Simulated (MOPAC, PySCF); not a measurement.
CH11NSi5, SMILES `[SiH3][Si]([SiH3])([SiH3])[SiH2]C#N` (C–Si–Si–Si torsion 59°), neutral singlet in the gas phase. 

Cartesian coordinates (Å):
```xyz
18

N      2.1761     1.4429     2.7337
C      2.0631     0.5919     1.9530
Si     1.7854    -0.7209     0.6635
Si    -0.1743    -0.1084    -0.4585
Si     0.1927     2.0124    -1.3868
Si    -1.8894    -0.0263     1.1371
Si    -0.6366    -1.6937    -2.1204
H      2.9897    -0.7289    -0.2159
H      1.6697    -2.0213     1.3841
H     -1.0441     2.4659    -2.0932
H      0.5330     2.9801    -0.3017
H      1.3194     1.9433    -2.3668
H     -1.5330     0.9572     2.2027
H     -3.1633     0.3909     0.4756
H     -2.0736    -1.3790     1.7462
H     -1.8876    -1.3091    -2.8418
H      0.4940    -1.7546    -3.0967
H     -0.8212    -3.0424    -1.5024
```
Charge 0, multiplicity 1.

All levels are single points at this geometry (PBE0-D3(BJ)/def2-SVP); Pople sets use spherical d functions. Orbital energies aren't observables, and empty levels follow the basis.

M06-2X/6-31G* in PySCF gives HOMO (eV) = -9.13.

**Question.** Estimate the HOMO (eV) from each of these levels: PBE-D3(BJ)/def2-TZVP in PySCF; PBE0-D3(BJ)/def2-TZVP in PySCF; B3LYP/3-21G in PySCF; B3LYP/6-311+G** in PySCF; B3LYP/6-31G* in PySCF; PBE/6-31G* in PySCF; SVWN5/6-31G* in PySCF; HF/6-31G* in PySCF; HF/STO-3G in PySCF; AM1 in MOPAC; PM3 in MOPAC; PM7 in MOPAC.

**Answer.** 
```json
[
 {"level": "PBE-D3(BJ)/def2-TZVP in PySCF", "HOMO (eV)": "-7.24"},
 {"level": "PBE0-D3(BJ)/def2-TZVP in PySCF", "HOMO (eV)": "-8.29"},
 {"level": "B3LYP/3-21G in PySCF", "HOMO (eV)": "-8.15"},
 {"level": "B3LYP/6-311+G** in PySCF", "HOMO (eV)": "-8.13"},
 {"level": "B3LYP/6-31G* in PySCF", "HOMO (eV)": "-7.99"},
 {"level": "PBE/6-31G* in PySCF", "HOMO (eV)": "-7.14"},
 {"level": "SVWN5/6-31G* in PySCF", "HOMO (eV)": "-7.17"},
 {"level": "HF/6-31G* in PySCF", "HOMO (eV)": "-10.71"},
 {"level": "HF/STO-3G in PySCF", "HOMO (eV)": "-8.22"},
 {"level": "AM1 in MOPAC", "HOMO (eV)": "-10.65"},
 {"level": "PM3 in MOPAC", "HOMO (eV)": "-9.53"},
 {"level": "PM7 in MOPAC", "HOMO (eV)": "-10.70"}
]
```
